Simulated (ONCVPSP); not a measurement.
## Building the ONCV potential for Au (Z = 79) (PBE, scalar-relativistic).

ONCVPSP 4.0.1 input, shortened (lines: element, Z, core and valence counts, functional; n l f; lmax; l rc ep ncon nbas qcut; lloc lpopt rc5 dvloc0; l nproj debl; icmod fcfact rcfact), PBE, scalar-relativistic:

```
  Au 79.00   10    4        4      upf
    1    0    2.00
    2    0    2.00
    2    1    6.00
    3    0    2.00
    3    1    6.00
    3    2   10.00
    4    0    2.00
    4    1    6.00
    4    2   10.00
    4    3   14.00
    5    0    2.00
    5    1    6.00
    5    2   10.00
    6    0    1.00
    2
    0    1.65    0.00    4    8    8.80
    1    1.65    0.00    3    7    7.80
    2    2.20    0.00    4    9    7.30
    1    5    1.65    0.00
    0    2    1.60
    1    0    0.70
    2    2    2.40
    0    0.00    0.00
```

All-electron outer shells of the reference configuration (PBE, scalar-relativistic, ld1.x):

```json
{"shell": "5s", "level (eV)": "-108.37", "outermost node (bohr)": "0.48", "outermost maximum (bohr)": "0.84"}
{"shell": "4f", "level (eV)": "-81.12", "outermost node (bohr)": "–", "outermost maximum (bohr)": "0.37"}
{"shell": "5p", "level (eV)": "-59.78", "outermost node (bohr)": "0.52", "outermost maximum (bohr)": "0.96"}
{"shell": "5d", "level (eV)": "-6.88", "outermost node (bohr)": "0.56", "outermost maximum (bohr)": "1.21"}
{"shell": "6s", "level (eV)": "-5.76", "outermost node (bohr)": "1.11", "outermost maximum (bohr)": "2.32"}
```

Question: Estimate the cutoffs (Ha) at which the residual kinetic energy of the hardest occupied pseudo-wave falls to 1 and 0.1 mHa per electron.

Answer: 25 Ha and 29 Ha.

Question: What does a ghost test show?

Answer: No bound ghost flagged; GHOST(+) flagged for s at 533.5 eV.

Question: Tests: 5s2 5p6 5d10 6s0; 5s2 5p6 5d9 6s0; 5s2 5p6 5d8 6s0; 5s2 5p6 5d9 6s1 6p1. Which has the largest error in its energy relative to the reference configuration, and how large is it?

Answer: 5s2 5p6 5d9 6s1 6p1, with +351 meV (all-electron minus pseudo) on +7.50 eV.

Timing: the ONCVPSP run behind this took 6.3 s of wall time on one thread (processor not recorded).
